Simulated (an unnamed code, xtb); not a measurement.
Isomers of C5H8NOS+ in order of energy

5 gas-phase structures of C5H8NOS+, from a drawn sample of its isomers (lower ones may exist). Each was relaxed with GFN2-xTB; where two conformers were screened, the lower at r2SCAN-D4/def2-SVP is listed:

A. `COc1c[n+](C)cs1`, a singlet
B. `COc1csc[n+]1C`, a singlet
C. `Cc1occ[n+]1CS`, a singlet
D. `C[n+]1csc(CO)c1`, a singlet
E. `OCC[n+]1ccsc1`, a singlet

Problem. Estimate their order in r2SCAN-D4/def2-SVP energy at these geometries, lowest first.

Solution. Calculated order at r2SCAN-D4/def2-SVP: D (0.000), E (0.007), B (0.036), C (0.045), A (0.245) eV. Less than 1 kcal/mol parts D and E; E and B; B and C, so the order within those pairs means little. CCSD(T)/def2-SVP + ΔMP2/def2-TZVPP after further relaxation puts E lowest instead.

Energies above the lowest of each column, in eV; the last columns are at PBE-D3(BJ)/def2-SVP geometries (a dash: not run or not comparable):

```tsv
structure	GFN2-xTB	HF/STO-3G	r2SCAN-D4/def2-SVP	PBE-D3(BJ)/def2-SVP	CCSD(T)/def2-SVP + ΔMP2/def2-TZVPP
D	0.284	0.291	0.000	0.028	0.056
E	0.332	0.300	0.007	0.007	0.000
B	0.061	0.000	0.036	0.058	0.264
C	0.000	0.090	0.045	0.000	0.318
A	0.080	0.215	0.245	0.221	–
```

CCSD(T)/def2-SVP + ΔMP2/def2-TZVPP puts E lowest of those it was run on; GFN2-xTB picks C, HF/STO-3G picks B. CCSD(T)/def2-SVP + ΔMP2/def2-TZVPP orders those it was run on as E (0.000), D (0.056), B (0.264), C (0.318) eV. Some further structures that were screened fall inside this span and aren't listed. Flexible structures stand in one conformer each, not always the lowest. Frequencies (GFN2-xTB) were run for B, C, D, E alone. The ΔMP2 step shifts differences by up to 0.224 eV, which makes them less sure. ΔMP2 is the change of the MP2 energy from the smaller to the larger basis.

Over these structures GFN2-xTB departs from r2SCAN-D4/def2-SVP by 0.176 eV on average once a common shift is removed. The r2SCAN-D4/def2-SVP energy: about 2.6 s on a shared host (unnamed code).

Hardware for the timed runs behind this: 4 threads of Arm Neoverse V1. The machines were shared, and the unnamed code was a development build.
